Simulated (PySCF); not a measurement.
PySCF input (M06-L/def2-TZVPD):

```python
from pyscf import gto, scf, dft

mol = gto.M(
    atom='''
    Se    0.00065560    0.02646256   -0.06067825
    H    -1.07638699   -0.86807534    0.42835260
    H     1.06782330   -0.86656701    0.45217774
    H    -0.01372686    0.83491536    1.18253017
    ''',
    basis='def2-tzvpd',
    charge=1,
    spin=0,
    verbose=4,
)

mf = dft.RKS(mol, xc='m06l').density_fit(auxbasis='def2-universal-jkfit')
mf.grids.level = 4
mf.conv_tol = 1e-9
mf.max_cycle = 100
mf.max_memory = 1500
mf.kernel()
if not mf.converged:
    mf = mf.newton()
    mf.kernel(mf.make_rdm1())
mf.analyze()
```

Output:

```
PySCF version 2.14.0

[INPUT] verbose = 4
[INPUT] num. atoms = 4
[INPUT] num. electrons = 36
[INPUT] charge = 1
[INPUT] spin (= nelec alpha-beta = 2S) = 0
[INPUT] symmetry False subgroup None
[INPUT] Mole.unit = angstrom
[INPUT] Symbol           X                Y                Z      unit          X                Y                Z       unit  Magmom
[INPUT]  1 Se     0.000655600000   0.026462560000  -0.060678250000 AA    0.001238904447   0.050006990955  -0.114665274218 Bohr   0.0
[INPUT]  2 H     -1.076386990000  -0.868075340000   0.428352600000 AA   -2.034076615145  -1.640424648089   0.809469098745 Bohr   0.0
[INPUT]  3 H      1.067823300000  -0.866567010000   0.452177740000 AA    2.017893586429  -1.637574317483   0.854492088225 Bohr   0.0
[INPUT]  4 H     -0.013726860000   0.834915360000   1.182530170000 AA   -0.025940005950   1.577761367593   2.234658155335 Bohr   0.0

nuclear repulsion = 37.1362092285216
number of shells = 34
number of NR pGTOs = 145
number of NR cGTOs = 84
basis = def2-tzvpd
ecp = {}

******** <class 'pyscf.df.df_jk.DFRKS'> ********
method = DFRKS
initial guess = minao
damping factor = 0
level_shift factor = 0
DIIS = <class 'pyscf.scf.diis.CDIIS'>
diis_start_cycle = 1
diis_space = 8
diis_damp = 0
SCF conv_tol = 1e-09
SCF conv_tol_grad = None
SCF max_cycles = 100
direct_scf = False
XC library pyscf.dft.libxc version 7.1.2
    S. Lehtola, C. Steigemann, M. J. T. Oliveira, and M. A. L. Marques,  SoftwareX 7, 1–5 (2018)
XC functionals = m06l
    Y. Zhao and D. G. Truhlar,  J. Chem. Phys. 125, 194101 (2006)
    Y. Zhao and D. G. Truhlar,  J. Chem. Phys. 125, 194101 (2006)
    Y. Zhao and D. G. Truhlar,  Theor. Chem. Acc. 120, 215 (2008)
radial grids:
    Treutler-Ahlrichs [JCP 102, 346 (1995); DOI:10.1063/1.469408] (M4) radial grids

becke partition: Becke, JCP 88, 2547 (1988); DOI:10.1063/1.454033
pruning grids: <function nwchem_prune>
grids dens level: 4
symmetrized grids: False
atomic radii adjust function: <function treutler_atomic_radii_adjust>
small_rho_cutoff = 0
Set gradient conv threshold to 3.16228e-05
Initial guess from minao.
tot grids = 77312
init E= -2402.3514763916
  HOMO = -0.340553423497599  LUMO = -0.044366804106991  gap/eV = 8.05965
cycle= 1 E= -2402.94512156894  delta_E= -0.594  |g|= 0.351  |ddm|= 1.47
  HOMO = -0.638207840993985  LUMO = -0.313223698579226  gap/eV = 8.84327
cycle= 2 E= -2402.94950476532  delta_E= -0.00438  |g|= 0.378  |ddm|= 0.585
  HOMO = -0.602178523770107  LUMO = -0.289520242070329  gap/eV = 8.50787
cycle= 3 E= -2402.96469563222  delta_E= -0.0152  |g|= 0.0258  |ddm|= 0.283
  HOMO = -0.597394403586511  LUMO = -0.282737026202954  gap/eV = 8.56226
cycle= 4 E= -2402.96482395266  delta_E= -0.000128  |g|= 0.0153  |ddm|= 0.097
  HOMO = -0.594982842097411  LUMO = -0.281436385031705  gap/eV = 8.53203
cycle= 5 E= -2402.96490183171  delta_E= -7.79e-05  |g|= 0.00335  |ddm|= 0.0292
  HOMO = -0.595855101380065  LUMO = -0.281971191930828  gap/eV = 8.54122
cycle= 6 E= -2402.96490555907  delta_E= -3.73e-06  |g|= 0.000692  |ddm|= 0.00484
  HOMO = -0.595741400311003  LUMO = -0.281904485429566  gap/eV = 8.53994
cycle= 7 E= -2402.96490568823  delta_E= -1.29e-07  |g|= 5.22e-05  |ddm|= 0.000991
  HOMO = -0.595745236431598  LUMO = -0.2819030104531  gap/eV = 8.54008
cycle= 8 E= -2402.96490568905  delta_E= -8.21e-10  |g|= 5.32e-06  |ddm|= 0.000136
  HOMO = -0.595743714014012  LUMO = -0.281902421619588  gap/eV = 8.54006
Extra cycle  E= -2402.96490568906  delta_E= -6.37e-12  |g|= 4.1e-06  |ddm|= 1.34e-05
converged SCF energy = -2402.96490568906
**** SCF Summaries ****
Total Energy =                       -2402.964905689057559
Nuclear Repulsion Energy =              37.136209228521608
One-electron Energy =                -3407.536994364956627
Two-electron Energy =                  967.435879447377374
Two-electron Coulomb Energy =         1055.383118444733782
DFT Exchange-Correlation Energy =      -87.947238997356436
HOMO-LUMO gap [eV] =                     8.540056556360351
**** MO energy ****
MO #1   energy= -453.515247033019  occ= 2
MO #2   energy= -58.2916751661351  occ= 2
MO #3   energy= -52.236944281727   occ= 2
MO #4   energy= -52.2369441341327  occ= 2
MO #5   energy= -52.235114042603   occ= 2
MO #6   energy= -8.15671024960854  occ= 2
MO #7   energy= -6.0447902636423   occ= 2
MO #8   energy= -6.04478984351572  occ= 2
MO #9   energy= -6.0384228453516   occ= 2
MO #10  energy= -2.35849012823177  occ= 2
MO #11  energy= -2.3584900387155   occ= 2
MO #12  energy= -2.35386077901616  occ= 2
MO #13  energy= -2.35386056939705  occ= 2
MO #14  energy= -2.35198901867835  occ= 2
MO #15  energy= -0.997537310715133 occ= 2
MO #16  energy= -0.677519940684471 occ= 2
MO #17  energy= -0.677516268765735 occ= 2
MO #18  energy= -0.595743714014012 occ= 2
MO #19  energy= -0.281902421619588 occ= 0
MO #20  energy= -0.281900947380379 occ= 0
MO #21  energy= -0.231052932936287 occ= 0
MO #22  energy= -0.124667453698396 occ= 0
MO #23  energy= -0.124666819887058 occ= 0
MO #24  energy= -0.122820828386583 occ= 0
MO #25  energy= -0.114655235674577 occ= 0
MO #26  energy= -0.114653955129219 occ= 0
MO #27  energy= -0.105120123021891 occ= 0
MO #28  energy= -0.0605850540228881 occ= 0
MO #29  energy= -0.0113961571098086 occ= 0
MO #30  energy= -0.011395683017901 occ= 0
MO #31  energy= 0.037390488148846  occ= 0
MO #32  energy= 0.0373912221133679 occ= 0
MO #33  energy= 0.0490327663995625 occ= 0
MO #34  energy= 0.0536834275548276 occ= 0
MO #35  energy= 0.0536841692075922 occ= 0
MO #36  energy= 0.0676204813224929 occ= 0
MO #37  energy= 0.0701558004179875 occ= 0
MO #38  energy= 0.0701562096638664 occ= 0
MO #39  energy= 0.0765053725469079 occ= 0
MO #40  energy= 0.126716452017785  occ= 0
MO #41  energy= 0.133429112785073  occ= 0
MO #42  energy= 0.133433145600467  occ= 0
MO #43  energy= 0.263140699991791  occ= 0
MO #44  energy= 0.274224300451954  occ= 0
MO #45  energy= 0.274227354411928  occ= 0
MO #46  energy= 0.295078533687796  occ= 0
MO #47  energy= 0.340391703661563  occ= 0
MO #48  energy= 0.340392831336052  occ= 0
MO #49  energy= 0.399308203146544  occ= 0
MO #50  energy= 0.399318731948388  occ= 0
MO #51  energy= 0.70101604747451   occ= 0
MO #52  energy= 0.905802434685631  occ= 0
MO #53  energy= 0.921065703923152  occ= 0
MO #54  energy= 0.921090337085025  occ= 0
MO #55  energy= 0.994183049915184  occ= 0
MO #56  energy= 0.994204883908913  occ= 0
MO #57  energy= 0.995066176019926  occ= 0
MO #58  energy= 1.02732024311224   occ= 0
MO #59  energy= 1.0420938542155    occ= 0
MO #60  energy= 1.04210139101753   occ= 0
MO #61  energy= 1.09021066839834   occ= 0
MO #62  energy= 1.16932314444176   occ= 0
MO #63  energy= 1.16932689058194   occ= 0
MO #64  energy= 1.36435222500145   occ= 0
MO #65  energy= 1.41565055137934   occ= 0
MO #66  energy= 1.41565511859069   occ= 0
MO #67  energy= 1.59295896959443   occ= 0
MO #68  energy= 1.59296857004134   occ= 0
MO #69  energy= 1.59687163655294   occ= 0
MO #70  energy= 1.77123570184782   occ= 0
MO #71  energy= 1.85602266956116   occ= 0
MO #72  energy= 1.8560377629812    occ= 0
MO #73  energy= 2.16547287654712   occ= 0
MO #74  energy= 2.38212360684395   occ= 0
MO #75  energy= 2.38219764553084   occ= 0
MO #76  energy= 2.67145138702727   occ= 0
MO #77  energy= 2.70732302102672   occ= 0
MO #78  energy= 2.70737911846242   occ= 0
MO #79  energy= 3.32496594791741   occ= 0
MO #80  energy= 3.32496966932969   occ= 0
MO #81  energy= 3.34801594026973   occ= 0
MO #82  energy= 3.7289792073637    occ= 0
MO #83  energy= 3.72898979961934   occ= 0
MO #84  energy= 6.587389177718     occ= 0
 ** Mulliken pop on meta-lowdin orthogonal AOs  **
 ** Mulliken pop  **
pop of  0 Se 1s           1.99997
pop of  0 Se 2s           1.99966
pop of  0 Se 3s           1.99909
pop of  0 Se 4s           1.67946
pop of  0 Se 5s           0.00148
pop of  0 Se 6s           0.00208
pop of  0 Se 7s           0.00046
pop of  0 Se 2px          1.99998
pop of  0 Se 2py          1.99998
pop of  0 Se 2pz          1.99998
pop of  0 Se 3px          1.99989
pop of  0 Se 3py          1.99989
pop of  0 Se 3pz          1.99991
pop of  0 Se 4px          1.05572
pop of  0 Se 4py          1.12586
pop of  0 Se 4pz          1.42469
pop of  0 Se 5px          0.02431
pop of  0 Se 5py          0.02257
pop of  0 Se 5pz          0.01513
pop of  0 Se 6px          0.00015
pop of  0 Se 6py          0.00017
pop of  0 Se 6pz          0.00028
pop of  0 Se 7px          0.00029
pop of  0 Se 7py          0.00027
pop of  0 Se 7pz          0.00019
pop of  0 Se 3dxy         1.99981
pop of  0 Se 3dyz         1.99983
pop of  0 Se 3dz^2        1.99985
pop of  0 Se 3dxz         1.99987
pop of  0 Se 3dx2-y2      1.99987
pop of  0 Se 4dxy         0.00710
pop of  0 Se 4dyz         0.00853
pop of  0 Se 4dz^2        0.00657
pop of  0 Se 4dxz         0.00550
pop of  0 Se 4dx2-y2      0.00017
pop of  0 Se 5dxy         0.00075
pop of  0 Se 5dyz         0.00055
pop of  0 Se 5dz^2        0.00044
pop of  0 Se 5dxz         0.00003
pop of  0 Se 5dx2-y2      0.00026
pop of  0 Se 6dxy         0.00016
pop of  0 Se 6dyz         0.00012
pop of  0 Se 6dz^2        0.00009
pop of  0 Se 6dxz         0.00002
pop of  0 Se 6dx2-y2      0.00006
pop of  0 Se 7dxy         0.00002
pop of  0 Se 7dyz         0.00001
pop of  0 Se 7dz^2        0.00001
pop of  0 Se 7dxz         0.00001
pop of  0 Se 7dx2-y2      0.00001
pop of  0 Se 4f-3         0.00089
pop of  0 Se 4f-2         0.00015
pop of  0 Se 4f-1         0.00086
pop of  0 Se 4f+0         0.00028
pop of  0 Se 4f+1         0.00003
pop of  0 Se 4f+2         0.00010
pop of  0 Se 4f+3         0.00005
pop of  1 H 1s            0.84610
pop of  1 H 2s            0.01335
pop of  1 H 3s            0.00120
pop of  1 H 2px           0.00425
pop of  1 H 2py           0.00240
pop of  1 H 2pz           0.00037
pop of  1 H 3px           0.00091
pop of  1 H 3py           0.00160
pop of  1 H 3pz           0.00200
pop of  2 H 1s            0.84610
pop of  2 H 2s            0.01335
pop of  2 H 3s            0.00120
pop of  2 H 2px           0.00421
pop of  2 H 2py           0.00239
pop of  2 H 2pz           0.00041
pop of  2 H 3px           0.00092
pop of  2 H 3py           0.00160
pop of  2 H 3pz           0.00200
pop of  3 H 1s            0.84611
pop of  3 H 2s            0.01335
pop of  3 H 3s            0.00120
pop of  3 H 2px           0.00017
pop of  3 H 2py           0.00306
pop of  3 H 2pz           0.00379
pop of  3 H 3px           0.00231
pop of  3 H 3py           0.00112
pop of  3 H 3pz           0.00108
 ** Mulliken atomic charges  **
charge of    0Se =      0.61657
charge of    1H =      0.12781
charge of    2H =      0.12782
charge of    3H =      0.12780

WARN: System has nonzero charge 1; the dipole moment is origin-dependent.
Location of origin: [0. 0. 0.]

Dipole moment(X, Y, Z, Debye): -0.01369, -0.55258,  1.26711
```
